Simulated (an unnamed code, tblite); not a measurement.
Cost and result up the ladder for HfCl4 (5 atoms). The state is a singlet with charge 0. Geometry: PBE-D4/def2-SVP.

Cartesian coordinates in Å:
```
Hf 0.000 0.000 0.000
Cl 0.267 -2.191 0.769
Cl -2.135 0.768 0.560
Cl 0.261 0.047 -2.322
Cl 1.608 1.375 0.993
```

The unnamed code on 2 threads of Arm Neoverse V2 on a shared host; xTB runs through tblite on one thread. Times are rough, summed over both states, and most runs start from the orbitals of an earlier one. PBE0-D4/def2-TZVP serves as the yardstick here, not as an exact answer. The other state is a doublet.

In the def2 sets Hf takes a core potential; there is no spin–orbit coupling. The xTB rows come from tblite. HOMO above LUMO, or a gap near zero within one spin, warns that the state may not be the lowest or that an electron is smeared out.

Raw xTB energies of ions are shifted by several eV.

```
                          level  functions  wall time  vertical IE (eV)  difference from PBE0-D4/def2-TZVP (eV)                                     remarks
                       GFN2-xTB         45          –             14.85                                    3.31                                           –
                       GFN1-xTB         45          –             15.89                                    4.36                                           –
               PBE-D4/def2-TZVP        188       24 s             10.88                                   -0.66  gap within one spin near zero (+1 doublet)
PBE0-D4/def2-TZVP (with forces)        188       42 s             11.53                                    0.00                                           –
```

Wall-clock times with 5 atoms in the input: PBE-D4/def2-TZVP single point in the unnamed code (2 runs), 3.6 to 21 s each on 2 threads; PBE0-D4/def2-TZVP single point in the unnamed code (2 runs), 8 to 34 s each on 2 threads. They ran on Arm Neoverse V2. The times give a sense of scale, and aren't a controlled comparison. The machines were shared with other jobs. The unnamed code was a development build.
